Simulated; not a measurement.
GaMe2(k2-BH4) (C₂H₁₀BGa). Charge 0, multiplicity 1. Geometry r2SCAN-D4/def2-SVP; atoms count from 1.

Cartesian coordinates in Å:
```
Ga 0.193 0.048 0.137
C -0.109 -0.204 2.051
H 0.680 -0.830 2.497
H -1.084 -0.677 2.239
H -0.089 0.767 2.573
C 1.751 0.673 -0.863
H 1.575 0.613 -1.947
H 2.642 0.074 -0.616
H 1.980 1.720 -0.605
B -1.556 -0.451 -1.128
H -2.576 -0.846 -0.611
H -1.484 -0.323 -2.329
H -0.621 -1.268 -0.783
H -1.303 0.705 -0.616
```

(1) Estimate the Mulliken populations from the PBE0/def2-TZVP orbitals of the program.

(2) And the Mayer bond orders between heavy atoms (over 0.3)?

Answers

(1) 
```csv
atom,charge (e)
Ga1,0.31
C2,-0.54
H3,0.15
H4,0.16
H5,0.15
C6,-0.54
H7,0.16
H8,0.15
H9,0.15
B10,-0.21
H11,0.01
H12,0.01
H13,0.03
H14,0.02
```
Mulliken values depend strongly on the basis.

(2) Ga1–C2 1.01 (1.95 Å); Ga1–C6 1.01 (1.95 Å); Ga1–B10 0.42 (2.22 Å).
